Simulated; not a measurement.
The barium ion Ba+, 55 electrons, occupied as [Xe] 6s1 (the NIST ground configuration).

Calculated with a radial shooting solver on a logarithmic mesh with Libxc functionals: Dirac Kohn-Sham, BLYP, spin-unpolarised, spherical densities, point nucleus.

Energy parts (eV):
total: -221496.67
kinetic: 236477.03
electron-nucleus: -538366.03
Hartree: 85801.76
exchange-correlation: -5409.43

Orbitals (lengths in bohr, moments of r in powers of bohr; <r^-3> diverges for s and p1/2; r(max) is where P^2 peaks):
orbital,occ.,eigenvalue (eV),<r^-3>,r(max)
1s1/2,2,-37240.52,-,0.01642
2s1/2,2,-5888.601,-,0.09302
2p1/2,2,-5547.442,-,0.07106
2p3/2,4,-5165.532,6297,0.07613
3s1/2,2,-1247.097,-,0.2665
3p1/2,2,-1103.927,-,0.2531
3p3/2,4,-1030.126,1247,0.2642
3d3/2,4,-778.8792,202.6,0.2132
3d5/2,6,-763.1449,185.5,0.2164
4s1/2,2,-248.9445,-,0.6252
4p1/2,2,-196.9190,-,0.6372
4p3/2,4,-181.5050,261.1,0.6614
4d3/2,4,-96.5568,34.40,0.6907
4d5/2,6,-93.9388,31.21,0.6988
5s1/2,2,-39.0754,-,1.469
5p1/2,2,-25.5545,-,1.621
5p3/2,4,-23.4545,35.27,1.691
5d3/2,0,-7.0449,2.027,2.410
5d5/2,0,-6.8941,1.814,2.451
6s1/2,1,-7.5823,-,3.830
6p1/2,0,-5.1055,-,4.668
6p3/2,0,-4.8715,3.993,4.856

The highest occupied level is 6s1/2 at -7.582 eV. Summed over all electrons, <r^2> = 65.47 bohr^2, which gives a Langevin (diamagnetic) susceptibility term of -51.9 x 10^-6 cm^3/mol. The density falls to 0.001 e/bohr^3 at r = 4.71 bohr. For comparison, the ionisation energy in NIST's Atomic Spectra Database is 10.004 eV (measured). In exact Kohn-Sham theory the highest level is minus the ionisation energy, but local and semilocal functionals leave it too shallow, through self-interaction and a potential that decays too fast; potentials with the right tail come closer.

Beside tabulated values, note that spin-unpolarised runs miss the spin-polarisation part of the exchange energy of open shells.

The calculation behind this took 0.16 s of wall time on one thread (processor not recorded).
